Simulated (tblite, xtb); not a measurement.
Al$_{2}$Br$_{2}$F$_{4}$, singlet, at a GFN2-xTB geometry (such geometries of metal compounds can be far from the true shape). Base run: GFN1-xTB (xtb).

xtb was given this input:
```
$ xtb mol.xyz --gfn 1 --json

# file mol.xyz
8

Al     1.55810956    -0.00134451     0.00036310
Al    -1.55809240     0.00136709     0.00731589
Br     0.00155530     1.81553385    -0.01098241
F      2.26190107     0.00238496     1.47426211
F      2.27338087    -0.00628316    -1.46799452
Br    -0.00158050    -1.81556702    -0.00029714
F     -2.25529235     0.00631564     1.48434075
F     -2.27991639    -0.00232106    -1.45783533
```

Programs used: tblite, xtb; a row that names a program was run with it.

Variants of this job, named by their change:

```
change                                                      ΔE vs base (kJ/mol)  HOMO-LUMO gap (eV)  dipole (D)  G_solv (kcal/mol)  SCF cycles
----------------------------------------------------------  -------------------  ------------------  ----------  -----------------  ----------
base                                                                       0.00                4.87        0.01                  -           8
etemp = 1000                                                               0.00                4.87        0.01                  -           8
acc = 0.1                                                                  0.00                4.87        0.01                  -           9
gbsa = thf                                                                -31.5                4.85        0.02              -7.56           8
acc = 0.0001                                                               0.00                4.87        0.01                  -          11
program = tblite; method = gfn1                                            0.01                   -           -                  -           -
etemp = 10000                                                             -69.8                4.91        0.01                  -           9
program = tblite; method = gfn1; option = (--etemp, 2000)                  0.01                   -           -                  -           -
alpb = toluene                                                           -24.51                4.86        0.01              -5.88           8
gbsa = water                                                              -8.06                4.84        0.02              -2.04           9
program = tblite; method = gfn1; option = --grad                           0.01                   -           -                  -           -
program = tblite; method = gfn1; option = --spin-polarized                 0.01                   -           -                  -           -
```

ALPB and GBSA are two models with their own fitted parameters for each solvent, which aren't always the measured dielectric constant.
